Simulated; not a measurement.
Calculated with an electronic-structure code (gas phase, PBE0-D4/def2-TZVP geometries, no zero-point term in ΔE). CCSD(T)/CBS adds triple-zeta CCSD(T) − MP2 to the extrapolated MP2 energy (def2 sets, frozen cores). This one scheme is used for every species. Functionals use def2-TZVPP. B3LYP here is the variant with VWN-RPA as its local correlation; programs differ in this. One conformer a species, not always the lowest.

Consider the formal exchange of groups at the Al–Si bond: `CC[SiH](F)[AlH2]` + `C1[SiH2][SiH2]1` → `[AlH2][SiH]1C[SiH2]1` + `CC[SiH2]F`.

Question: Is it downhill or uphill in electronic energy at CCSD(T)/CBS, and by how much? (Best estimate.)

Answer: The calculation gave: Downhill: ΔE = -68.2 kJ/mol.

Question: What do these levels give: r2SCAN-D4, ωB97X-V, ωB97M-V, r2SCAN, B3LYP, HF/def2-TZVPP, MP2/def2-TZVPP, SCS-MP2/def2-TZVPP, CCSD(T)/def2-TZVPP, SCS-MP2/def2-QZVPP, MP2/CBS(def2), CCSD/CBS(def2)? (Best estimate.)

Answer: Computed: r2SCAN-D4 -74.3, ωB97X-V -55.1, ωB97M-V -68.2, r2SCAN -73.8, B3LYP -56.1, HF/def2-TZVPP -32.9, MP2/def2-TZVPP -73.7, SCS-MP2/def2-TZVPP -64.9, CCSD(T)/def2-TZVPP -68.7, SCS-MP2/def2-QZVPP -64.0, MP2/CBS(def2) -73.2, CCSD/CBS(def2) -60.4 kJ/mol.

Largest T1 diagnostic among the species: 0.015.

The D4 term adds −4.7 kJ/mol with B3LYP and −2.3 kJ/mol with PBE0; it sums over pairs of atoms, weighted by their polarisabilities, and B3LYP, whose exchange is more repulsive, gets the larger term. From PBE to PBE0 (25 % exact exchange), in def2-TZVPP and without D4, ΔE moves by +3.5 kJ/mol. In def2-TZVPP, CCSD(T) changes the Hartree–Fock value by −35.8 kJ/mol (the triples alone add −7.8 kJ/mol) and MP2 changes it by −40.8 kJ/mol.

Wall times of runs on species here (9 to 13 atoms): PBE0-D4/def2-TZVPP single point (4 runs), 3 to 9 s each on 2 to 4 threads; CCSD(T)/def2-TZVPP single point (4 runs), 7.5 s to 8 min each on 2 to 4 threads, plus one NVIDIA H100 GPU for one of the runs. They ran on various AMD EPYC, Arm Neoverse and Intel Xeon processors. The hosts and some GPUs were shared, so the times are rough. The program was a development build.
